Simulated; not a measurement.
`CC(C)(C)[O][Zn][F]` + `[OH][AlH][AlH2]` → `[OH][AlH][Zn][F]` + `CC(C)(C)[O][AlH2]`  (redistribution)

Calculated with an electronic-structure code (gas phase, PBE0-D4/def2-TZVP geometries, no zero-point term in ΔE). CCSD(T)/CBS is the MP2 limit (def2-TZVPP, def2-QZVPP) plus CCSD(T) − MP2 in def2-TZVPP, frozen cores. Functionals use def2-TZVPP. B3LYP here is the variant with VWN-RPA as its local correlation; programs differ in this. Scalar relativity is left out up to krypton. One conformer a species, not always the lowest.

`CC(C)(C)[O][Zn][F]`:

Cartesian coordinates in Å:
```
C 1.675 0.151 -0.566
C 0.225 0.053 -0.114
C 0.096 0.486 1.341
C -0.287 -1.372 -0.286
O -0.505 0.934 -0.948
Zn -2.247 1.154 -0.787
F -3.960 1.458 -0.729
H 1.759 -0.136 -1.616
H 2.319 -0.502 0.028
H 2.030 1.178 -0.464
H 0.695 -0.141 2.006
H -0.947 0.412 1.673
H 0.420 1.523 1.455
H -0.236 -1.665 -1.337
H -1.330 -1.448 0.043
H 0.295 -2.086 0.302
```

`[OH][AlH][AlH2]`:

```xyz
7

O    -1.288    0.428    1.490
Al    0.250    0.467    0.753
Al    0.339   -0.720   -1.544
H    -1.468    0.828    2.341
H     1.422    1.210    1.545
H     0.050    0.056   -2.906
H     0.694   -2.269   -1.679
```

`[OH][AlH][Zn][F]`:

```xyz
6

O    -0.077   -1.679   -0.473
Al    0.162   -0.006   -0.636
Zn   -0.219    1.247    1.429
F    -0.493    2.161    2.920
H     0.033   -2.303   -1.190
H     0.594    0.580   -2.050
```

`CC(C)(C)[O][AlH2]`:

Z-matrix (Å, degrees):
```
C
C 1 1.521
H 1 1.092 2 110.1
H 1 1.092 2 110.1 3 -119.2
H 1 1.092 2 111.1 3 120.4
C 2 1.524 1 110.4 3 178.5
C 2 1.524 1 110.4 3 -59.3
O 2 1.414 1 107.1 3 59.6
H 6 1.094 2 110.5 1 -179.7
H 6 1.093 2 110.1 1 -59.7
H 6 1.093 2 111.2 1 60.3
H 7 1.094 2 110.5 1 179.7
H 7 1.093 2 111.2 1 -60.3
H 7 1.093 2 110.1 1 59.7
Al 8 1.685 2 137.9 1 180.0
H 15 1.578 8 115.6 2 -179.9
H 15 1.586 8 120.8 2 0.0
```

(1) Is it downhill or uphill in electronic energy at CCSD(T)/CBS, and by how much? (Estimate.)

(2) What do these levels give: r2SCAN-D4, B97M-V, r2SCANh-D4, r2SCAN0-D4, B2PLYP, B3LYP, r2SCAN0, CAM-B3LYP, RPA@PBE/def2-TZVPP, HF/def2-SVP, MP2/def2-QZVPP, HF/CBS(def2)? (Estimate.)

Largest T1 diagnostic among the species: 0.016.

Answers

(1) The calculation gave: Downhill: ΔE = -158.5 kJ/mol.

(2) The program gave: r2SCAN-D4 -166.2, B97M-V -168.3, r2SCANh-D4 -167.1, r2SCAN0-D4 -168.1, B2PLYP -168.1, B3LYP -172.7, r2SCAN0 -167.9, CAM-B3LYP -173.0, RPA@PBE/def2-TZVPP -147.2, HF/def2-SVP -164.6, MP2/def2-QZVPP -162.9, HF/CBS(def2) -164.6 kJ/mol.

From BLYP to BHLYP (50 % exact exchange), in def2-TZVPP and without D4, ΔE moves by −3.6 kJ/mol. At CCSD(T), def2-SVP lies +6.2 kJ/mol from the extrapolated value and def2-TZVPP +3.4 kJ/mol.

Wall times of runs on species here (6 to 17 atoms): PBE0-D4/def2-TZVPP single point (4 runs), 2 to 11 s each on 2 threads, plus one NVIDIA H100 GPU for 2 of the runs; r2SCANh-D4/def2-TZVPP single point (4 runs), 3.6 to 16 s each on 2 threads, plus one NVIDIA H100 GPU for 2 of the runs; MP2/def2-QZVPP single point (2 runs), 11 to 20 s each on 2 threads, plus one NVIDIA H100 GPU for one of the runs; PBE0-D4/def2-TZVP vibrational analysis (3 runs), 55 s to 4.9 min each on 2 threads, plus one NVIDIA H100 GPU for one of the runs. They ran on Arm Neoverse V1 or Arm Neoverse V2 (where recorded). Some hosts and some GPUs were shared, and the program was a development build.
